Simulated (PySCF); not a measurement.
All values below come from CAM-B3LYP-D3(BJ)/def2-TZVP (PySCF).

```python
import json, numpy as np
from pyscf import gto, dft
from fastk import lowrank_exchange
atoms = """
Cl     1.899665    -0.624692    -0.579992
Ge    -0.002586    -0.003091     0.142591
Cl    -0.381991     1.966366    -0.567533
Cl    -1.484634    -1.304208    -0.655966
H     -0.030454    -0.034374     1.660901
"""
def scf(charge, spin, dm0=None):
    mol = gto.M(atom=atoms, basis='def2-tzvp', ecp={}, charge=charge, spin=spin, verbose=4, max_memory=3360)
    mf = dft.KS(mol, xc='cam-b3lyp').density_fit(auxbasis="def2-universal-jkfit")
    mf.disp = 'd3bj'
    mf.grids.level = 3
    mf.conv_tol = 1e-8
    mf.max_cycle = 60
    mf.kernel(dm0)
    if not mf.converged:
        mf = mf.newton().run(mf.mo_coeff, mf.mo_occ).undo_soscf()
    return mf
mf = scf(0, 0)
lowrank_exchange(mf)  # same exchange matrices as the stock routine, built faster for response steps
e, occ = np.ravel(mf.mo_energy), np.ravel(mf.mo_occ)
ev = 27.211386245988
occupied, empty = np.sort(e[occ > 0]) * ev, np.sort(e[occ == 0]) * ev
print("highest occupied levels (eV):", np.round(occupied[-6:], 3))
print("lowest empty levels (eV):", np.round(empty[:6], 3))
res = dict(converged=bool(mf.converged), energy=mf.e_tot, dispersion=float(mf.get_dispersion()) if mf.do_disp() else 0.0, nlc=bool(mf.do_nlc()), nao=mf.mol.nao, cycles=mf.cycles,
           occupied=occupied[-8:].tolist(), empty=empty[:8].tolist(), dipole=mf.dip_moment().tolist(), s2=float(mf.spin_square()[0]),
           mulliken=mf.mulliken_pop(verbose=3)[1].tolist(), meta_lowdin=mf.mulliken_meta(verbose=3)[1].tolist())
mf.grids = dft.gen_grid.Grids(mf.mol).set(level=1).build()  # coarser grid for the response steps
for singlet, n in ((True, 6), (False, 3)):
    td = mf.TDA(); td.singlet = singlet; td.nstates = n; td.conv_tol = 1e-4; td.kernel(); td.analyze(verbose=3)
    res["singlets" if singlet else "triplets"] = dict(e=(td.e * ev).tolist(), converged=np.ravel(td.converged).tolist(), f=td.oscillator_strength().tolist() if singlet else None)
dm = mf.make_rdm1()
res["vertical"] = []
for charge, spin in [(1, 1)]:
    ion = scf(charge, spin, np.array([dm / 2, dm / 2]) if dm.ndim == 2 else dm.sum(0))
    res["vertical"].append(dict(charge=charge, spin=spin, energy=ion.e_tot, converged=bool(ion.converged), s2=float(ion.spin_square()[0]), homo=float(np.ravel(ion.mo_energy)[np.ravel(ion.mo_occ) > 0].max() * ev)))
json.dump(res, open("result.json", "w"))
```

Output (fastk is a local helper that only speeds up exchange builds; the second block of atomic charges is the meta-Löwdin one):

```
nuclear repulsion = 558.87838772556
number of shells = 59
number of NR pGTOs = 297
number of NR cGTOs = 165
basis = def2-tzvp
ecp = {}

******** <class 'pyscf.df.df_jk.DFRKS'> ********
method = DFRKS
initial guess = minao
damping factor = 0
level_shift factor = 0
DIIS = <class 'pyscf.scf.diis.CDIIS'>
diis_start_cycle = 1
diis_space = 8
diis_damp = 0
SCF conv_tol = 1e-08
SCF conv_tol_grad = None
SCF max_cycles = 60
direct_scf = False
XC library pyscf.dft.libxc version 7.1.2
    S. Lehtola, C. Steigemann, M. J. T. Oliveira, and M. A. L. Marques,  SoftwareX 7, 1–5 (2018)
XC functionals = cam-b3lyp
    T. Yanai, D. P. Tew, and N. C. Handy,  Chem. Phys. Lett. 393, 51 (2004)
radial grids:
    Treutler-Ahlrichs [JCP 102, 346 (1995); DOI:10.1063/1.469408] (M4) radial grids

becke partition: Becke, JCP 88, 2547 (1988); DOI:10.1063/1.454033
grids dens level: 3
symmetrized grids: False
small_rho_cutoff = 0
Initial guess from minao.
tot grids = 87088
******** <class 'pyscf.df.df.DF'> ********
auxbasis = def2-universal-jkfit
Create RSH-DF object <pyscf.df.df.DF object at 0x1469ea705e10> for omega=0.33
******** <class 'pyscf.df.df.DF'> ********
auxbasis = auxmol.basis = def2-universal-jkfit
Calc dispersion correction with DFTD3.
Parameters: xc=cam-b3lyp, version=d3bj, atm=False
init E= -3458.2129969468
  HOMO = -0.368953026367834  LUMO = -0.0541442931147706  gap/eV = 8.56638
cycle= 1 E= -3458.42989889316  delta_E= -0.217  |g|= 0.879  |ddm|= 1.92
  HOMO = -0.376880113101062  LUMO = -0.067166411423333  gap/eV = 8.42774
cycle= 2 E= -3458.38250450234  delta_E= 0.0474  |g|= 1.12  |ddm|= 1.15
  HOMO = -0.391147660123966  LUMO = -0.0171621935758601  gap/eV = 10.17666
cycle= 3 E= -3458.54359501779  delta_E= -0.161  |g|= 0.0287  |ddm|= 0.606
  HOMO = -0.396292835502594  LUMO = -0.0157084464537149  gap/eV = 10.35623
cycle= 4 E= -3458.54377580984  delta_E= -0.000181  |g|= 0.00971  |ddm|= 0.0313
  HOMO = -0.394591273255184  LUMO = -0.0136395302419352  gap/eV = 10.36622
cycle= 5 E= -3458.54380226397  delta_E= -2.65e-05  |g|= 0.0039  |ddm|= 0.0127
  HOMO = -0.394954978177345  LUMO = -0.0139488799617773  gap/eV = 10.36770
cycle= 6 E= -3458.54380663534  delta_E= -4.37e-06  |g|= 0.000515  |ddm|= 0.00396
  HOMO = -0.395018639376741  LUMO = -0.013946823606819  gap/eV = 10.36949
cycle= 7 E= -3458.54380679045  delta_E= -1.55e-07  |g|= 0.000298  |ddm|= 0.00108
  HOMO = -0.395003764086194  LUMO = -0.0139532733049137  gap/eV = 10.36891
cycle= 8 E= -3458.54380681568  delta_E= -2.52e-08  |g|= 3.91e-05  |ddm|= 0.000351
  HOMO = -0.395005275212848  LUMO = -0.013948297915988  gap/eV = 10.36909
cycle= 9 E= -3458.54380681656  delta_E= -8.89e-10  |g|= 1.41e-05  |ddm|= 8.43e-05
  HOMO = -0.395005464371064  LUMO = -0.0139496353637618  gap/eV = 10.36906
Extra cycle  E= -3458.54380681659  delta_E= -2.68e-11  |g|= 1.03e-05  |ddm|= 1.84e-05
converged SCF energy = -3458.54380681659
highest occupied levels (eV): [-11.468 -11.468 -10.997 -10.997 -10.924 -10.749]
lowest empty levels (eV): [-0.38   1.069  1.069  2.305  5.112  5.768]
Calc dispersion correction with DFTD3.
Parameters: xc=cam-b3lyp, version=d3bj, atm=False
Dipole moment(X, Y, Z, Debye): -0.02732, -0.03184,  1.49748
 ** Mulliken atomic charges  **
charge of    0Cl =     -0.23659
charge of    1Ge =      0.64483
charge of    2Cl =     -0.23660
charge of    3Cl =     -0.23658
charge of    4H =      0.06495
 ** Mulliken atomic charges  **
charge of    0Cl =     -0.26942
charge of    1Ge =      0.84999
charge of    2Cl =     -0.26946
charge of    3Cl =     -0.26942
charge of    4H =     -0.04170
tot grids = 28840

******** <class 'pyscf.tdscf.rks.TDA'> for <class 'pyscf.df.df_jk.DFRKS'> ********
nstates = 6 singlet
deg_eia_thresh = 1.000e-03
wfnsym = None
conv_tol = 0.0001
eigh lindep = 1e-12
eigh level_shift = 0
eigh max_cycle = 100

Excitation energies (eV)
[6.75108012 7.06192333 7.06201965 7.10912309 7.43673566 7.43704922]

** Singlet excitation energies and oscillator strengths **
Excited State   1:      6.75108 eV    183.65 nm  f=0.0000
Excited State   2:      7.06192 eV    175.57 nm  f=0.0239
Excited State   3:      7.06202 eV    175.56 nm  f=0.0239
Excited State   4:      7.10912 eV    174.40 nm  f=0.0640
Excited State   5:      7.43674 eV    166.72 nm  f=0.0314
Excited State   6:      7.43705 eV    166.71 nm  f=0.0314

******** <class 'pyscf.tdscf.rks.TDA'> for <class 'pyscf.df.df_jk.DFRKS'> ********
nstates = 3 triplet
deg_eia_thresh = 1.000e-03
wfnsym = None
conv_tol = 0.0001
eigh lindep = 1e-12
eigh level_shift = 0
eigh max_cycle = 100

Excitation energies (eV)
[6.25036318 6.31990511 6.42386851]

** Triplet excitation energies and oscillator strengths **
Excited State   1:      6.25036 eV    198.36 nm  f=0.0000
Excited State   2:      6.31991 eV    196.18 nm  f=0.0000
Excited State   3:      6.42387 eV    193.01 nm  f=0.0000

nuclear repulsion = 558.87838772556
number of shells = 59
number of NR pGTOs = 297
number of NR cGTOs = 165
basis = def2-tzvp
ecp = {}

******** <class 'pyscf.df.df_jk.DFUKS'> ********
method = DFUKS
initial guess = minao
damping factor = 0
level_shift factor = 0
DIIS = <class 'pyscf.scf.diis.CDIIS'>
diis_start_cycle = 1
diis_space = 8
diis_damp = 0
SCF conv_tol = 1e-08
SCF conv_tol_grad = None
SCF max_cycles = 60
direct_scf = False
number electrons alpha = 42  beta = 41
XC library pyscf.dft.libxc version 7.1.2
    S. Lehtola, C. Steigemann, M. J. T. Oliveira, and M. A. L. Marques,  SoftwareX 7, 1–5 (2018)
XC functionals = cam-b3lyp
    T. Yanai, D. P. Tew, and N. C. Handy,  Chem. Phys. Lett. 393, 51 (2004)
radial grids:
    Treutler-Ahlrichs [JCP 102, 346 (1995); DOI:10.1063/1.469408] (M4) radial grids

becke partition: Becke, JCP 88, 2547 (1988); DOI:10.1063/1.454033
grids dens level: 3
symmetrized grids: False
small_rho_cutoff = 0
tot grids = 87088
******** <class 'pyscf.df.df.DF'> ********
auxbasis = def2-universal-jkfit
Create RSH-DF object <pyscf.df.df.DF object at 0x1469c4f5fcd0> for omega=0.33
******** <class 'pyscf.df.df.DF'> ********
auxbasis = auxmol.basis = def2-universal-jkfit
Calc dispersion correction with DFTD3.
Parameters: xc=cam-b3lyp, version=d3bj, atm=False
init E= -3458.54380681659
  alpha nocc = 42  HOMO = -0.395005693326678  LUMO = -0.0139485655346903
  beta  nocc = 41  HOMO = -0.401431340961723  LUMO = -0.395005693326675

WARN: HOMO -0.395005693326678 >= LUMO -0.395005693326675

cycle= 1 E= -3458.08897434825  delta_E= 0.455  |g|= 0.184  |ddm|= 0.581
  alpha nocc = 42  HOMO = -0.637799316682525  LUMO = -0.251118894693693
  beta  nocc = 41  HOMO = -0.634121113690598  LUMO = -0.514966615652881
  HOMO = -0.634121113691  LUMO = -0.514966615653  gap/eV = 3.24236
cycle= 2 E= -3458.10544840249  delta_E= -0.0165  |g|= 0.133  |ddm|= 0.369
  alpha nocc = 42  HOMO = -0.617982375274739  LUMO = -0.223802313929863
  beta  nocc = 41  HOMO = -0.602215727108642  LUMO = -0.477512930943739
  HOMO = -0.602215727109  LUMO = -0.477512930944  gap/eV = 3.39334
cycle= 3 E= -3458.11172112311  delta_E= -0.00627  |g|= 0.0125  |ddm|= 0.113
  alpha nocc = 42  HOMO = -0.613177963960495  LUMO = -0.217840479716813
  beta  nocc = 41  HOMO = -0.595501925509153  LUMO = -0.469917691903174
  HOMO = -0.595501925509  LUMO = -0.469917691903  gap/eV = 3.41732
cycle= 4 E= -3458.11185252183  delta_E= -0.000131  |g|= 0.00608  |ddm|= 0.0219
  alpha nocc = 42  HOMO = -0.613611811597166  LUMO = -0.218708742610623
  beta  nocc = 41  HOMO = -0.595318774995569  LUMO = -0.469301721800043
  HOMO = -0.595318774996  LUMO = -0.4693017218  gap/eV = 3.42910
cycle= 5 E= -3458.11187446128  delta_E= -2.19e-05  |g|= 0.00446  |ddm|= 0.00734
  alpha nocc = 42  HOMO = -0.613567644180759  LUMO = -0.218519938510529
  beta  nocc = 41  HOMO = -0.595187966406814  LUMO = -0.469058032457543
  HOMO = -0.595187966407  LUMO = -0.469058032458  gap/eV = 3.43217
cycle= 6 E= -3458.11188223057  delta_E= -7.77e-06  |g|= 0.00075  |ddm|= 0.00338
  alpha nocc = 42  HOMO = -0.613599977669643  LUMO = -0.218579292600666
  beta  nocc = 41  HOMO = -0.595202142920311  LUMO = -0.469010635576332
  HOMO = -0.59520214292  LUMO = -0.469010635576  gap/eV = 3.43385
cycle= 7 E= -3458.11188275201  delta_E= -5.21e-07  |g|= 0.000326  |ddm|= 0.00109
  alpha nocc = 42  HOMO = -0.613631444868552  LUMO = -0.21861795648859
  beta  nocc = 41  HOMO = -0.595197421970643  LUMO = -0.469002464265227
  HOMO = -0.595197421971  LUMO = -0.469002464265  gap/eV = 3.43394
cycle= 8 E= -3458.11188281902  delta_E= -6.7e-08  |g|= 0.000133  |ddm|= 0.000415
  alpha nocc = 42  HOMO = -0.613630830718227  LUMO = -0.218615767370366
  beta  nocc = 41  HOMO = -0.59520859177431  LUMO = -0.469001585154601
  HOMO = -0.595208591774  LUMO = -0.469001585155  gap/eV = 3.43427
cycle= 9 E= -3458.11188282851  delta_E= -9.49e-09  |g|= 6.05e-05  |ddm|= 0.000164
  alpha nocc = 42  HOMO = -0.613628487801642  LUMO = -0.218615053899537
  beta  nocc = 41  HOMO = -0.595200392896632  LUMO = -0.469001513093261
  HOMO = -0.595200392897  LUMO = -0.469001513093  gap/eV = 3.43405
Extra cycle  E= -3458.11188282705  delta_E= 1.46e-09  |g|= 8.62e-05  |ddm|= 0.000126
converged SCF energy = -3458.11188282705  <S^2> = 0.75875363  2S+1 = 2.0087346
```

Cost: around 2.4 core-minutes (rough).
